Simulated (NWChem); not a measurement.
System: BNH6O2; SMILES of its parts N.OBO

```xyz
10

B      0.0728    -0.1548    -0.5370
H      0.0480     0.0556    -1.7569
O      1.3379    -0.5433    -0.0109
H      1.2012    -1.3191     0.5403
O     -1.0369    -0.8749    -0.0012
H     -1.5861    -1.2239    -0.7047
N     -0.1067     1.4229     0.0977
H     -0.9285     1.9035    -0.2673
H      0.7260     1.9726    -0.1132
H     -0.1926     1.3471     1.1127
```
Atoms are numbered in this order, from 1.

Results from NWChem. Pople sets run with spherical d functions. Structure relaxed at the PBE0/def2-SVP level. Atomic charges in e: unrestrained fits to the electrostatic potential beside Mulliken populations; buried atoms are poorly determined by the fit.

What does the run give for Hartree-Fock/6-31G*? Quantities: ESP B1; Mulliken B1; ESP O3; Mulliken O3; ESP O5; Mulliken O5; ESP N7; Mulliken N7; relative RMS misfit of the potential (%).

The ESP B1 is 0.94 and the Mulliken B1 comes out as 0.82. The ESP O3 is -0.88. The Mulliken O3 is -0.84 and the ESP O5 comes out as -0.85. The Mulliken O5 is -0.86. The ESP N7 comes out as -0.43 and the Mulliken N7 comes out as -1.01. The relative RMS misfit of the potential (%) is 14.
